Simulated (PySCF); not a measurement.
**Worked example: the barrier**

An elementary step of CH$_{9}$BN$_{2}$, closed shell (CH₆BN ([BH2][NH][CH3]) + NH₃ → BNH₄ ([BH2][NH2]) + CH₅N ([CH3][NH2]) (still joined by a long B–N bond); bonds formed: N2–H6; dative contacts that become bonds: B1–N7; bonds broken: H6–N7; bonds weakened to dative contacts: B1–N2). “Start” is the structure reached by relaxing down from the saddle towards the reactants; PBE0-D4/def2-TZVP structures. The saddle:

```
13
angstrom
B -0.1698 0.8145 0.6773
N 0.5927 -0.4656 0.1125
C -0.1269 -1.7187 -0.0296
H 0.4694 1.3763 1.5357
H -1.3166 0.5640 0.9663
H 0.5189 0.4478 -0.8497
N -0.0612 1.5807 -0.7286
H 1.5033 -0.6139 0.5270
H -0.3879 -2.1570 0.9393
H -1.0604 -1.5376 -0.5667
H 0.4558 -2.4499 -0.5969
H 0.5047 2.4176 -0.7538
H -0.9221 1.7416 -1.2329
```

Program: PySCF 2.14 with density fitting (its default auxiliary sets; JK sets also for MP2 and CCSD(T)). Basis: def2-TZVPP and def2-QZVPP. Cores are frozen in the correlated methods.

Energies in eV:

| quantity | saddle | start |
| --- | --- | --- |
| Hartree–Fock, triple zeta (X = 3) | -4809.25808 | -4810.40081 |
| Hartree–Fock, quadruple zeta (X = 4) | -4809.49207 | -4810.64699 |
| MP2 correlation, X = 3 | -20.78723 | -20.32733 |
| MP2 correlation, X = 4 | -22.08717 | -21.61816 |
| CCSD(T) correlation, X = 3 | -22.76606 | -22.36525 |

Q: Work out the barrier at the basis limit: extrapolate Hartree–Fock as E(X) = E∞ + A exp(−7.88 √X) and the MP2 correlation as E(X) = E∞ + B X^−2.97 (the exponents that Neese and Valeev fitted for def2-TZVPP and QZVPP), then add CCSD(T) − MP2 in triple zeta.

A: Each step is linear, so take the differences first (saddle − start): Hartree–Fock 1.14273 (X = 3) and 1.15492 (X = 4); MP2 correlation -0.45990 and -0.46901; CCSD(T) correlation -0.40081.
Two points give E∞ = E(4) + w [E(4) − E(3)], with w = 1/(exp(7.88 (2 − √3)) − 1) = 0.1377 for Hartree–Fock and w = 1/((4/3)^2.97 − 1) = 0.7407 for the correlation.
Hartree–Fock: 1.15492 + 0.1377 × 0.01219 = 1.1566 eV.
MP2 correlation: -0.46901 + 0.7407 × (-0.00911) = -0.4758 eV.
CCSD(T) − MP2: -0.40081 − (-0.45990) = 0.0591 eV.
Sum: 1.1566 + (-0.4758) + 0.0591 = 0.7399 eV, or 17.06 kcal/mol. Plain CCSD(T) in triple zeta gives 0.7419 eV, so the larger basis shifts the result by -0.0020 eV.

No T1 diagnostic of these runs exceeds 0.010.

Labels in which every atom is bracketed show which atoms are joined, not bond orders.

For scale, one of the runs: CCSD(T)/def2-TZVPP, 250 basis functions, launched by `OMP_NUM_THREADS=4 python run.py`. The run took 19 min on 4 CPU threads of an Arm Neoverse V2 (shared host), with 5.4 GiB of host memory at its peak.
